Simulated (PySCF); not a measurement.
Compound: C6H10FN3.
Z-matrix (Å and degrees, GFN2-xTB geometry), rows numbered from 1:
```
C 
C   1  1.5257
C   2  1.5260  1  110.68
C   2  1.5377  1  109.19  3   122.61
N   4  1.4359  2  111.81  1   174.16
C   5  1.3515  4  128.51  2    96.39
C   6  1.3806  5  102.88  4  -177.61
F   7  1.3260  6  127.65  5  -179.86
N   7  1.3375  6  109.40  5     0.14
N   9  1.2823  7  108.00  6    -0.01
H   1  1.0870  2  110.94  3   178.27
H   1  1.0881  2  110.50  3   -61.39
H   1  1.0865  2  110.19  3    58.26
H   2  1.0946  1  109.27  3  -119.90
H   3  1.0878  2  111.18  1  -179.27
H   3  1.0885  2  110.64  1    59.77
H   3  1.0867  2  110.01  1   -59.73
H   4  1.0925  2  110.15  1   -64.97
H   4  1.0927  2  109.38  1    55.38
H   6  1.0678  5  124.44  4     3.08
```

Computed at PBE0/pcSseg-1 (PySCF, non-relativistic), with Q(14N) = 0.02044 b: N5, 14N (I = 1): χzz = -2.697 MHz, η = 0.403; N9, 14N (I = 1): χzz = -4.932 MHz, η = 0.206; N10, 14N (I = 1): χzz = -4.762 MHz, η = 0.705.

(1) Find the zero-field quadrupole resonance frequencies of 14N at N5.

(2) Where would the pure quadrupole (NQR) lines of 14N at N9 fall for the rigid, isolated species?

(3) Find the zero-field quadrupole resonance frequencies of 14N at N10.

## Answers

(1) From ν± = (3/4)|χ|(1 ± η/3) and ν0 = |χ|η/2: ν+ 2.294 MHz, ν− 1.751 MHz, ν0 0.543 MHz (pyrrole-type nitrogen).

(2) From ν± = (3/4)|χ|(1 ± η/3) and ν0 = |χ|η/2: ν+ 3.954 MHz, ν− 3.445 MHz, ν0 0.509 MHz (pyridine-type nitrogen).

(3) From ν± = (3/4)|χ|(1 ± η/3) and ν0 = |χ|η/2: ν+ 4.412 MHz, ν− 2.732 MHz, ν0 1.679 MHz (pyridine-type nitrogen).

In a crystal, neighbours and librations shift these lines. GFN2-xTB bond lengths can be off by several hundredths of an ångström, more for odd bonds, and the gradients follow them. The small basis limits the accuracy of the gradients.

These values come from a run that also computed NMR shieldings. Hardware: Arm Neoverse V1, one thread (shared host). Cost: 50 s of wall time.

One conformer stands for the species.
